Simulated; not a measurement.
Values are calculated unless marked as measured or tabulated.
Ionisation of neutral hassium, [Rn] 5f14 6d6 7s2, to Hs+, [Rn] 5f14 6d5 7s2, under several functionals. Dirac Kohn-Sham, spin-unpolarised, spherical densities, point nucleus; open shells fill j = l - 1/2 first; a radial shooting solver on a logarithmic mesh with Libxc functionals.

| functional | E(Hs) (hartree) | Exc (hartree) | IE (eV) | -e(HOMO) (eV) | <r> HOMO (bohr) | IE error (eV) |
|---|---|---|---|---|---|---|
| BP86 | -42968.8023 | -658.5753 | 8.499 | 4.257 | 2.210 | +0.899 |
| PBEsol | -42955.1197 | -644.7714 | 8.404 | 4.155 | 2.208 | +0.804 |
| LDA (Slater exchange, Perdew-Wang correlation) | -42943.9675 | -633.5257 | 8.600 | 4.340 | 2.207 | +1.000 |
| revPBE | -42965.9037 | -655.6546 | 8.295 | 4.061 | 2.213 | +0.695 |
| exchange-only PBE | -42957.9883 | -647.6521 | 7.406 | 3.265 | 2.259 | -0.194 |
| B86b exchange with PBE correlation | -42967.4536 | -657.2168 | 8.375 | 4.137 | 2.213 | +0.775 |
| HCTH/407 | -42984.1845 | -674.4528 | 8.551 | 4.283 | 2.196 | +0.951 |

NIST Atomic Spectra Database: 7.6 eV (semi-empirical). Closest: exchange-only PBE. The Delta-SCF values span 1.19 eV, the total energies 40.22 hartree. The highest occupied level is 6d5/2. Spin polarisation and multiplet splitting are left out, so open shells lie too high by an amount that depends on their filling.

Beside tabulated values, note that spin-unpolarised runs miss the spin-polarisation part of the exchange energy of open shells.

Run times: 14 timed runs behind this took 0.22 to 0.24 s of wall time each (median 0.23 s), on one thread (processor not recorded).
